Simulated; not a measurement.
The numbers below are computed, except where a source is named.
Cn, 112 electrons, occupied as [Rn] 5f14 6d10 7s2 (a chosen configuration; the ground configuration is not known).

Level of theory: scalar-relativistic Kohn-Sham, exchange-only LDA, spin-unpolarised, spherical densities, finite nucleus; Fermi nuclear charge, rms radius 6.07 fm (estimated from 0.836 A^(1/3) + 0.57 fm) (a radial shooting solver on a logarithmic mesh with Libxc functionals).

Energy parts (eV):
total: -1275521.73
kinetic: 1687315.01
electron-nucleus: -3399963.23
Hartree: 454770.59
exchange: -17644.10

Orbitals (lengths in bohr, moments of r in powers of bohr; r(max) is where P^2 peaks):
\begin{tabular}{lrrrrr}
orbital & occ. & eigenvalue (eV) & <r> & <r^2> & r(max) \\ \hline
1s & 2 & -192005.1 & 0.009816 & 0.0001408 & 0.005277 \\
2s & 2 & -39078.40 & 0.04122 & 0.002047 & 0.03432 \\
2p & 6 & -29379.79 & 0.04157 & 0.002132 & 0.03186 \\
3s & 2 & -10464.51 & 0.1077 & 0.01333 & 0.09941 \\
3p & 6 & -7877.357 & 0.1173 & 0.01601 & 0.1080 \\
3d & 10 & -6302.651 & 0.1083 & 0.01369 & 0.08950 \\
4s & 2 & -2980.040 & 0.2296 & 0.05956 & 0.2204 \\
4p & 6 & -2142.897 & 0.2579 & 0.07552 & 0.2469 \\
4d & 10 & -1544.243 & 0.2664 & 0.08149 & 0.2497 \\
4f & 14 & -987.8999 & 0.2528 & 0.07365 & 0.2102 \\
5s & 2 & -767.3540 & 0.4529 & 0.2294 & 0.4389 \\
5p & 6 & -487.9785 & 0.5246 & 0.3088 & 0.5033 \\
5d & 10 & -270.1100 & 0.5923 & 0.3972 & 0.5538 \\
5f & 14 & -71.1617 & 0.7100 & 0.5864 & 0.6131 \\
6s & 2 & -134.6766 & 0.9270 & 0.9570 & 0.8713 \\
6p & 6 & -60.0855 & 1.166 & 1.523 & 1.060 \\
6d & 10 & -7.0182 & 1.764 & 3.674 & 1.393 \\
7s & 2 & -8.3643 & 2.483 & 7.029 & 2.077 \\
\end{tabular}

The highest occupied level is 6d at -7.018 eV. The density falls to 0.001 e/bohr^3 at r = 4.33 bohr. The electron density at the nucleus is 4.034e+07 e/bohr^3 (large components only).

Cost: the run behind this took 0.25 s of wall time on one thread (processor not recorded).
